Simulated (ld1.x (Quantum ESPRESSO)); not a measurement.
## PBEsol ultrasoft dataset for Es, scalar-relativistic all-electron reference.

einsteinium (Es), ultrasoft, made with ld1.x (Quantum ESPRESSO) 7.5 (PBEsol, scalar-relativistic). Core [Xe] 4f14 5d10 6s2, reference 5f10 6p6 6d1 7s2 7p0. Waves: 7s (bound): rcut 2.85, rcutus 3.40 bohr; 7s channel at 0.05 Ry: rcut 2.85, rcutus 3.40 bohr; 6p (bound): rcut 2.10, rcutus 2.45 bohr; 7p (bound, empty): rcut 2.10, rcutus 2.45 bohr; 6d (bound): rcut 2.25, rcutus 3.05 bohr; 6d channel at 4.58 Ry: rcut 2.25, rcutus 3.05 bohr; 5f (bound): rcut 1.05, rcutus 1.15 bohr; 5f channel at 1.3 Ry: rcut 1.05, rcutus 1.15 bohr. Local part: all-electron potential smoothed inside 1.80 bohr (lloc = -1). Core correction: Bessel-smoothed model core inside 0.55 bohr. Augmentation charge: PSQ, radius 1.05 bohr.

Results:

- Ghost test: ghost state, extra bound levels that the all-electron valence spectrum of the same l lacks: s at -1018.2 eV (p not tested); a true bound ghost makes a file unfit for plane-wave use (spherical-Bessel basis up to 400 Ry, 20 bohr box)
- Configuration tests: 1 of 7 tests not solved or not reliable; not counted: 5f11 6p6 6d0 7s2 7p0 (solver errors, printed error -3022 eV)
- Lowest eigenvalue of the overlap operator: -0.07 (p channel); it is negative, so in a basis up to 400 Ry S is not positive definite and the file is unfit for use
- Density cutoff estimated by the generator: 527 Ry

Note: ghost state, extra bound levels that the all-electron valence spectrum of the same l lacks: s at -1018.2 eV (p not tested). A true bound ghost makes a file unfit for plane-wave use. Its overlap operator is not positive definite in a basis up to 400 Ry (lowest eigenvalue p -0.07), so the file is unfit for use: the generalised eigenproblem breaks down once the basis is large enough, and its test numbers describe a broken file.

Generation and tests took about 3.2 s on one core of a shared server CPU.
